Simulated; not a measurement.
Neutral tennessine, configuration [Rn] 5f14 6d10 7s2 7p4.5 7d0.5 (fractional occupations, a model configuration). All-electron calculation, Dirac Kohn-Sham, PBE, spin-unpolarised, spherical densities, finite nucleus; open shells fill j = l - 1/2 first; Fermi nuclear charge, rms radius 6.13 fm (estimated from 0.836 A^(1/3) + 0.57 fm). Program: a radial shooting solver on a logarithmic mesh with Libxc functionals.

Radial electron density D(r) = 4 pi r^2 rho(r):

```
   r/bohr * D(r) (the largest magnitude, 245, reaches the edge; | marks zero)
  0.00107 |                       *
 0.001546 |                               *
 0.002233 |                                       *
 0.003201 |                                              *
 0.004625 |                                                  *
 0.006683 |                                                *
 0.009579 |                                          *
  0.01384 |                                        *
     0.02 |                                               *
  0.02866 |                                                     *
  0.04141 |                                              *
  0.05983 |                                              *
  0.08576 |                                                      *
   0.1239 |                                         *
    0.179 |                                          *
   0.2566 |                                 *
   0.3708 |                  *
   0.5357 |                *
   0.7678 |        *
    1.109 |    *
    1.603 | *
    2.316 |*
    3.319 *
    4.796 *
    6.929 *
    9.932 *
    14.35 *
    20.73 *
    29.72 *
```

D(r) has 6 maxima, at r = 0.00485, 0.0282, 0.0831, 0.195, 0.449, 11.0 bohr, and minima at 0.0126, 0.0498, 0.143, 0.383, 8.74 bohr, inside which lie 2.34, 10.40, 30.26, 63.86, 116.66 electrons.

Timing: the calculation behind this took 0.23 s of wall time on one thread (processor not recorded).
